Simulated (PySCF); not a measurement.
Gas-phase reaction: 5 InCH3 + 3 CH3C(CH3)2CH3 ⇌ 5 In(CH3)3 + C5H6 (cyclopentadiene)

Computed with PySCF and rigid-rotor harmonic-oscillator thermochemistry at 1 bar. † marks an energy on the PBE0/def2-TZVP geometry and frequencies; other levels use their own. CCSD(T) freezes the core. All species are closed-shell singlets. B3LYP is the form with VWN-RPA correlation. In: scalar-relativistic def2 core potential, no spin-orbit coupling. Methyl groups turn as free rotors in In(CH3)3. InCH3: computed as isolated molecules; such fragments, hydroxides, amides, oligomers or adducts are transient or little studied in the gas. CCSD(T) isn't extrapolated to the basis-set limit. The harmonic model lacks anharmonicity and excited electronic states, which grow with temperature; levels with a mode under 35 cm⁻¹ are left out. Internal rotation in CH3C(CH3)2CH3 is treated as a harmonic vibration of one conformer, which makes the entropy rough. Soft modes under 120 cm⁻¹ make the harmonic entropy rough for In(CH3)3.

```json
[
 {"level": "B3LYP/def2-TZVP†", "ΔE electronic, kJ": "344", "ΔH°(298 K), kJ": "283", "ΔS°(298 K), J/K": "-85", "ΔG°(1800 K), kJ": "407"},
 {"level": "BLYP/def2-TZVP†", "ΔE electronic, kJ": "340", "ΔH°(298 K), kJ": "280", "ΔS°(298 K), J/K": "-85", "ΔG°(1800 K), kJ": "403"},
 {"level": "CCSD(T)/def2-SVP†", "ΔE electronic, kJ": "428", "ΔH°(298 K), kJ": "367", "ΔS°(298 K), J/K": "-85", "ΔG°(1800 K), kJ": "491"},
 {"level": "HF/def2-TZVP†", "ΔE electronic, kJ": "378", "ΔH°(298 K), kJ": "318", "ΔS°(298 K), J/K": "-85", "ΔG°(1800 K), kJ": "441"},
 {"level": "M06-2X/def2-TZVP†", "ΔE electronic, kJ": "289", "ΔH°(298 K), kJ": "228", "ΔS°(298 K), J/K": "-85", "ΔG°(1800 K), kJ": "352"},
 {"level": "PBE/def2-SVP", "ΔE electronic, kJ": "378", "ΔH°(298 K), kJ": "320", "ΔS°(298 K), J/K": "-76", "ΔG°(1800 K), kJ": "427"},
 {"level": "PBE/def2-TZVP†", "ΔE electronic, kJ": "285", "ΔH°(298 K), kJ": "225", "ΔS°(298 K), J/K": "-85", "ΔG°(1800 K), kJ": "348"},
 {"level": "PBE0/def2-SVP†", "ΔE electronic, kJ": "381", "ΔH°(298 K), kJ": "320", "ΔS°(298 K), J/K": "-85", "ΔG°(1800 K), kJ": "443"},
 {"level": "LDA/def2-TZVP†", "ΔE electronic, kJ": "266", "ΔH°(298 K), kJ": "206", "ΔS°(298 K), J/K": "-85", "ΔG°(1800 K), kJ": "329"},
 {"level": "ωB97M-V/def2-TZVP†", "ΔE electronic, kJ": "263", "ΔH°(298 K), kJ": "203", "ΔS°(298 K), J/K": "-85", "ΔG°(1800 K), kJ": "326"}
]
```
ΔH° is lowest at ωB97M-V/def2-TZVP† and highest at CCSD(T)/def2-SVP†. No reference value is set beside these.
